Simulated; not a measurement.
C$_{2}$H$_{7}$AlFN, relaxed with RKS PBE-D4/def2-SVP in the Gaussian-basis code of the program from a rough embedded geometry. The force threshold is 0.03 eV/Å; the program also tests the step.

Total charge 0; spin multiplicity 1. The bonds changed during the relaxation, so this is another structure than the one it started from.

Start:

```xyz
12

C    -0.623    1.212    0.140
C    -0.289   -0.237   -0.017
N    -0.096   -0.507   -1.410
F    -1.283   -1.111    0.438
Al    1.410   -0.643    1.011
H    -1.645    1.435   -0.359
H     0.117    1.877   -0.249
H    -0.831    1.409    1.233
H     0.100   -1.528   -1.584
H    -0.991   -0.347   -1.964
H     1.441   -0.393    2.566
H     2.689   -1.168    0.195
```

```
         step  energy (eV)  largest force (eV/Å)  largest move (Å)
            1  -12973.1028                 3.123             0.000
            2  -12973.3610                 0.935             0.098
            3  -12973.4149                 0.493             0.105
            4  -12973.4545                 0.457             0.195
            5  -12973.5134                 0.479             0.192
            6  -12973.5878                 0.654             0.195
            7  -12973.8024                 1.253             0.196
            8  -12974.1513                 2.016             0.197
            9  -12974.5739                 1.460             0.197
           10  -12974.7718                 1.454             0.195
           11  -12974.8979                 0.865             0.199
           12  -12974.9516                 1.404             0.193
           13  -12975.0008                 0.677             0.195
           14  -12975.0539                 0.599             0.086
           15  -12975.0947                 0.301             0.199
           16  -12975.1085                 0.591             0.195
           17  -12975.1472                 0.281             0.073
           18  -12975.1592                 0.488             0.175
19 (rejected)  -12974.8624                 2.586             0.200
           20  -12975.1751                 0.247             0.100
           21  -12975.1812                 0.104             0.052
           22  -12975.1833                 0.059             0.033
           23  -12975.1848                 0.051             0.036
           24  -12975.1851                 0.065             0.013
           25  -12975.1859                 0.061             0.038
           26  -12975.1862                 0.039             0.035
27 (rejected)  -12975.1862                 0.024             0.016
           28  -12975.1863                 0.011             0.008
```

End:

```xyz
12

C    -0.968    1.278   -0.007
C    -0.106    0.096   -0.243
N    -0.029   -0.395   -1.449
F    -0.111   -1.505    2.278
Al    1.049   -0.964    1.144
H    -1.502    1.673   -0.900
H    -0.349    2.080    0.450
H    -1.701    1.010    0.783
H     0.562   -1.238   -1.573
H    -0.518   -0.009   -2.273
H     2.136    0.079    1.724
H     1.537   -2.104    0.067
```

Run time 37 s (4 threads of an Arm Neoverse V1 on a shared host); peak host memory 0.16 GiB.
